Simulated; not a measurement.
Reactions of `[SiH3]C1C[AsH]1`.

Calculated with an electronic-structure code (gas phase, PBE0-D4/def2-TZVP geometries, no zero-point term in ΔE). CCSD(T)/CBS adds triple-zeta CCSD(T) − MP2 to the extrapolated MP2 energy (def2 sets, frozen cores). This one scheme is used for every species, atoms too. DFT in def2-TZVPP. No spin–orbit coupling; open shells (•) take unrestricted orbitals. Spin–orbit coupling would lower the free atoms: a little for C, Si. def2 core potentials past Kr. Bonds to As, In, Sn are less sure, by a few kJ/mol each and by 10 to 20 or more in all where they break to atoms, as the def2 sets lack core-valence functions. Scalar relativity is left out up to krypton. One conformer a species, not always the lowest.

```json
{"reaction": "`[SiH3]C1C[AsH]1` + `C[O][In]([OH])[OH]` → `C[O][In]([OH])[O][SiH3]` + `C1C[AsH]1`", "ωB97M-V (eV)": "-0.98", "ωB97X-V (eV)": "-0.99", "CCSD(T)/CBS(def2) (eV)": "-0.97"}
{"reaction": "`[SiH3]C1C[AsH]1` + `NCCO` → `OCCN[SiH3]` + `C1C[AsH]1`", "ωB97M-V (eV)": "-0.41", "ωB97X-V (eV)": "-0.42", "CCSD(T)/CBS(def2) (eV)": "-0.37"}
{"reaction": "`[SiH3]C1C[AsH]1` + `[NH2][SnH3]` → `[SiH3][NH][SnH3]` + `C1C[AsH]1`", "ωB97M-V (eV)": "-0.53", "ωB97X-V (eV)": "-0.54", "CCSD(T)/CBS(def2) (eV)": "-0.52"}
{"reaction": "`[SiH3]C1C[AsH]1` → `C1C[AsH]1` + `[SiH2]`", "ωB97M-V (eV)": "2.46", "ωB97X-V (eV)": "2.60", "CCSD(T)/CBS(def2) (eV)": "2.54"}
{"reaction": "`[SiH3]C1C[AsH]1` + `[CH3][In]([OH])[F]` → `[CH3][In]([F])[O][SiH3]` + `C1C[AsH]1`", "ωB97M-V (eV)": "-1.02", "ωB97X-V (eV)": "-1.04", "CCSD(T)/CBS(def2) (eV)": "-1.02"}
{"reaction": "`[SiH3]C1C[AsH]1` + `C=CN[SiH2]Cl` → `C=CN([SiH3])[SiH2]Cl` + `C1C[AsH]1`", "ωB97M-V (eV)": "-0.32", "ωB97X-V (eV)": "-0.31", "CCSD(T)/CBS(def2) (eV)": "-0.31"}
{"reaction": "`[SiH3]C1C[AsH]1` + `BO` → `BO[SiH3]` + `C1C[AsH]1`", "ωB97M-V (eV)": "-0.76", "ωB97X-V (eV)": "-0.77", "CCSD(T)/CBS(def2) (eV)": "-0.74"}
{"reaction": "`[SiH3]C1C[AsH]1` → As• + 2 C• + 7 H• + Si•", "ωB97M-V (eV)": "38.33", "ωB97X-V (eV)": "38.57", "CCSD(T)/CBS(def2) (eV)": "38.31"}
{"reaction": "`[SiH3]C1C[AsH]1` + H₂ → `C1C[AsH]1` + SiH₄", "ωB97M-V (eV)": "-0.16", "ωB97X-V (eV)": "-0.20", "CCSD(T)/CBS(def2) (eV)": "-0.12"}
{"reaction": "`[SiH3]C1C[AsH]1` → `C1[SiH2]C[AsH]1`", "ωB97M-V (eV)": "-0.67", "ωB97X-V (eV)": "-0.67", "CCSD(T)/CBS(def2) (eV)": "-0.61"}
```

Largest T1 diagnostic: 0.017, for `C[O][In]([OH])[OH]`.

Wall times of runs on species here (2 to 14 atoms): PBE0-D4/def2-TZVPP single point (18 runs), 0.05 to 12 s each on 2 to 4 threads, plus one NVIDIA H100 GPU for one of the runs; wB97X-V/def2-TZVPP single point (18 runs), 0.15 to 27 s each on 2 to 4 threads, plus one NVIDIA H100 GPU for one of the runs; CCSD(T)/def2-TZVPP single point (18 runs), 0.1 s to 5.7 min each on 2 to 4 threads, plus one NVIDIA H100 GPU for 5 of the runs; PBE0-D4/def2-TZVP vibrational analysis (13 runs), 0.15 s to 4.9 min each on 2 to 4 threads, plus one NVIDIA H100 GPU for one of the runs. They ran on various AMD EPYC and Arm Neoverse processors (where recorded). Some hosts and some GPUs were shared with other jobs. The program was a development build.
